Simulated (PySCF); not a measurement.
A side-by-side comparison of computed properties.

First species: C7H15NSi.
SMILES: `C=N[SiH2][C@H](C)CC(=C)C`

Second species: C7H15NSi.
Structure used (GFN2-xTB), in Å, numbered top down from 1:
```xyz
24
C7H15NSi angstrom
C      3.2726    0.0961   -0.1872
C      1.9647   -0.3024    0.4906
C      0.8710   -0.5325   -0.5255
C      0.0438    0.6196   -1.0032
C     -0.5822   -0.4377   -0.1306
Si    -1.7973   -1.6760   -0.8876
C     -0.9044   -0.1154    1.2827
N     -1.6752    0.7619    1.7494
C     -2.3973    1.6798    0.9205
H      4.0485    0.2750    0.5535
H      3.1357    1.0037   -0.7709
H      3.6101   -0.6939   -0.8551
H      1.6567    0.4830    1.1848
H      2.1225   -1.2165    1.0704
H      1.1292   -1.2820   -1.2669
H     -0.2327    0.6725   -2.0471
H      0.2330    1.5874   -0.5590
H     -1.7700   -2.8969   -0.0829
H     -3.1435   -1.1042   -0.9028
H     -1.3599   -1.9583   -2.2563
H     -0.4399   -0.7614    2.0253
H     -2.3540    1.4682   -0.1526
H     -3.4364    1.6675    1.2520
H     -2.0068    2.6824    1.1062
```

Levels: PBE0/pcSseg-1 for dipole moment, HOMO energy, LUMO energy and HOMO–LUMO gap; GFN2-xTB for rotational constant A and rotational constant C. Geometries: GFN2-xTB. Each structure is a single optimised conformer of the isolated species, non-relativistic unless stated. Electronic properties by PySCF.

Dipoles, sizes and rotational constants follow the conformer. The torsions of the flexible species, by atom-mapped SMILES:
- `[CH2:1]=[N:2][SiH2:3][C@H:4]([CH3:5])[CH2:6][C:7](=[CH2:8])[CH3:9]`: C1–N2–Si3–C4 123°, N2–Si3–C4–C5 180°, Si3–C4–C6–C7 -171°, C4–C6–C7–C8 -100°
- `[CH3:1][CH2:2][C@@H:3]1[CH2:4][C@:5]1([SiH3:6])/[CH:7]=[N:8]\[CH3:9]`: C1–C2–C3–C4 -87°, C4–C5–C7–N8 60°

Values for the first species:

* Dipole moment: 1.75 D
* HOMO energy: -6.89 eV
* LUMO energy: -0.79 eV
* HOMO–LUMO gap: 6.10 eV
* Rotational constant A: 2.188 GHz
* Rotational constant C: 0.603 GHz

(1) Estimate the same properties for the second species, and the change in each.

Answers

(1) 
```json
{"property": "dipole moment", "first": "1.75 D", "second": "1.98 D", "second less first": "+0.23 D"}
{"property": "HOMO energy", "first": "-6.89 eV", "second": "-6.72 eV", "second less first": "+0.17 eV"}
{"property": "LUMO energy", "first": "-0.79 eV", "second": "-0.06 eV", "second less first": "+0.73 eV"}
{"property": "HOMO–LUMO gap", "first": "6.10 eV", "second": "6.66 eV", "second less first": "+0.56 eV"}
{"property": "rotational constant A", "first": "2.188 GHz", "second": "1.714 GHz", "second less first": "-0.474 GHz"}
{"property": "rotational constant C", "first": "0.603 GHz", "second": "0.722 GHz", "second less first": "+0.119 GHz"}
```

On the first: The dipole matches unit charges of opposite sign 0.36 Å apart (1 e·Å = 4.8032 D). A dipole of 1.75 D is allowed in C1, and pure rotational transitions are dipole-allowed.

On the second: In atomic units the dipole is 0.78 e·bohr (1 au = 2.5417 D). A dipole of 1.98 D is allowed in C1, and pure rotational transitions are dipole-allowed.

Timing: of two timed runs behind this (PBE0/pcSseg-1 NMR shielding; inputs of 24 atoms), the shorter took 57 s of wall time and the longer 1.7 min, on one thread of Arm Neoverse N1 or Arm Neoverse V2. The hosts were shared with other jobs, which can slow a run.
